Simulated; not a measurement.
The numbers below are computed, except where a source is named.
Spin polarisation of the 5f6 shell in Pu2+. Start: [Rn] 5f(up 3, down 3); electrons of 5f are moved from spin down to spin up, other shells keep equal spins. Code: a radial shooting solver on a logarithmic mesh with Libxc functionals. Model: scalar-relativistic Kohn-Sham, SCAN, spin-polarised, spherical densities, finite nucleus; meta-GGA in the generalised Kohn-Sham scheme; Fermi nuclear charge, rms radius of each element as measured or else 0.836 A^(1/3) + 0.57 fm.

moment (Bohr magnetons),E - E(0) (eV),e(5f up) (eV),e(5f down) (eV),6p down minus up (eV),6s down minus up (eV)
0,0.000,-15.090,-15.090,0.000,0.000
1,-0.150,-15.361,-14.760,0.203,0.152
2,-0.605,-15.589,-14.365,0.409,0.316
3,-1.380,-15.788,-13.909,0.643,0.522
4,-2.490,-15.964,-13.402,0.930,0.799
5,-3.947,-16.120,-12.856,1.283,1.167

At moment 5 the spin-polarisation energy is -3.947 eV and the 5f exchange splitting 3.265 eV, that is 0.653 eV per Bohr magneton; E = -I m^2/4 would give I = 0.631 eV.

Run times: 7 timed runs behind this took 0.41 to 0.47 s of wall time each (median 0.41 s), on one thread (processor not recorded).
